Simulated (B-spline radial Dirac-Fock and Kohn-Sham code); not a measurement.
## Subshell cross sections of Ra⁶⁺, photon energy 3140 eV

System: Ra⁶⁺ in the configuration [Xe] 4f14 5d10 6s2 6p2.

The run's input, task.json:

```json
{"items": [{
  "Z": 88,
  "q": 6,
  "cfg": [[1, 0, 2], [2, 0, 2], [2, 1, 6], [3, 0, 2], [3, 1, 6], [3, 2, 10], [4, 0, 2], [4, 1, 6], [4, 2, 10], [4, 3, 14], [5, 0, 2], [5, 1, 6], [5, 2, 10], [6, 0, 2], [6, 1, 2]],
  "A": 226,
  "rrms": 5.7211,
  "do": ["binding", "quiet", "photo", "scan"],
  "hv": [51.0, 97.1, 342.0, 408.0, 801.0, 821.0, 829.0, 907.0, 1170.0, 2480.0, 2910.0, 3140.0, 3520.0, 4120.0, 4600.0, 7220.0, 7460.0, 9640.0, 9700.0, 9870.0, 15700.0, 19300.0, 40200.0, 103000.0]
}]}
```

Command: `python xray_run.py task.json out`

The computed values come from an atomic code on a B-spline grid: the independent-particle Dirac-Slater model, thresholds from Dirac-Fock. The asymmetry parameter β is from the dipole term alone. Kinetic energies are from the vacuum level. Open shells are spread statistically over j, without multiplet splitting.

| subshell | electrons | binding (eV) | kinetic (eV) | σ (kb) | β |
| --- | --- | --- | --- | --- | --- |
| 4s | 2 | 1291.8 | 1848.2 | 10.5 | 1.80 |
| 4p1/2 | 2 | 1140.6 | 1999.4 | 12.9 | 1.60 |
| 4p3/2 | 4 | 961.3 | 2178.7 | 32.3 | 1.57 |
| 4d3/2 | 4 | 717.8 | 2422.2 | 37.6 | 1.32 |
| 4d5/2 | 6 | 684.5 | 2455.5 | 52.3 | 1.35 |
| 4f5/2 | 6 | 363.4 | 2776.6 | 21.4 | 1.07 |
| 4f7/2 | 8 | 355.5 | 2784.5 | 26.7 | 1.05 |
| 5s | 2 | 332.5 | 2807.5 | 2.85 | 1.82 |
| 5p1/2 | 2 | 274.0 | 2866.0 | 3.19 | 1.70 |
| 5p3/2 | 4 | 234.8 | 2905.2 | 7.34 | 1.67 |
| 5d3/2 | 4 | 146.6 | 2993.4 | 6.40 | 1.40 |
| 5d5/2 | 6 | 140.9 | 2999.1 | 8.82 | 1.41 |
| 6s | 2 | 99.64 | 3040.4 | 0.648 | 1.83 |
| 6p1/2 | 0.67 | 83.68 | 3056.3 | 0.220 | 1.72 |
| 6p3/2 | 1.33 | 75.95 | 3064.1 | 0.505 | 1.68 |

Branching ratios of the spin-orbit partners (statistical value in brackets): 4p 2.50 (2.00), 4d 1.39 (1.50), 4f 1.25 (1.33), 5p 2.30 (2.00), 5d 1.38 (1.50), 6p 2.29 (2.00).

Run: 11 s of CPU time on 1 thread of Intel(R) Xeon(R) Platinum 8488C (shared host), peak memory 0.45 GiB.
